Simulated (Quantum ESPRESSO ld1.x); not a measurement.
Results of a calculation; reference values are marked as such.
No2+, configuration [Rn] 5f14 (the NIST ground configuration). Level of theory: scalar-relativistic Kohn-Sham, LDA (Slater exchange, Perdew-Zunger correlation), spin-unpolarised, spherical densities, point nucleus (ld1.x of Quantum ESPRESSO 7.5).

Normalised radial functions P(r) = r R(r), r in bohr:

r	5s	6s
0.000764	0.1897	0.0843
0.001027	0.2227	0.0989
0.00137	0.2570	0.1142
0.001842	0.2922	0.1298
0.002457	0.3225	0.1432
0.003303	0.3434	0.1525
0.004441	0.3442	0.1528
0.005923	0.3134	0.1391
0.007963	0.2350	0.1042
0.01062	0.1025	0.0452
0.01428	-0.0899	-0.0403
0.0192	-0.3085	-0.1374
0.0256	-0.4742	-0.2106
0.03442	-0.4809	-0.2126
0.04591	-0.2299	-0.0998
0.06173	0.2566	0.1171
0.083	0.6730	0.2989
0.1107	0.5624	0.2403
0.1488	-0.2116	-0.1121
0.1985	-0.9459	-0.4189
0.2669	-0.6579	-0.2255
0.3588	0.6518	0.3812
0.4786	1.6088	0.5908
0.6434	1.3949	-0.0350
0.8582	0.6401	-0.8509
1.154	0.1524	-1.0954
1.551	0.0177	-0.7489
2.069	0.0009	-0.3225
2.782	0.0000	-0.0812
3.71	0.0000	-0.0115
4.988	0.0000	-0.0007

5s: eigenvalue -489.34 eV, 4 radial nodes at r = 0.0125, 0.0534, 0.139, 0.314 bohr, <r> = 0.544 bohr, 90 % of the charge inside 0.767 bohr. 6s: eigenvalue -79.680 eV, 5 radial nodes at r = 0.0125, 0.0531, 0.137, 0.300, 0.636 bohr, <r> = 1.20 bohr, 90 % of the charge inside 1.71 bohr.

Time and hardware: the calculation behind this needed 1.5 s (wall time) on one thread (processor not recorded).
